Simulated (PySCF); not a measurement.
LiCl, SMILES [Li][Cl]. Heavy atoms are numbered as in [Li:1][Cl:2].

Geometry optimised at PBE0-D3(BJ)/def2-TZVPD.

The numbers are results of PBE/def2-TZVPD run with PySCF, not measurements.

Atomic charges (e), one atom of each kind:

```json
[
 {"atom": "Li1", "IAO": "…", "meta-Löwdin": "0.84"},
 {"atom": "Cl2", "IAO": "…", "meta-Löwdin": "-0.84"}
]
```

Question: What belongs in the gaps? (Estimate from the structure and the level; the computed values follow.)

Answer: 
- Li1, IAO: 0.87
- Cl2, IAO: -0.87
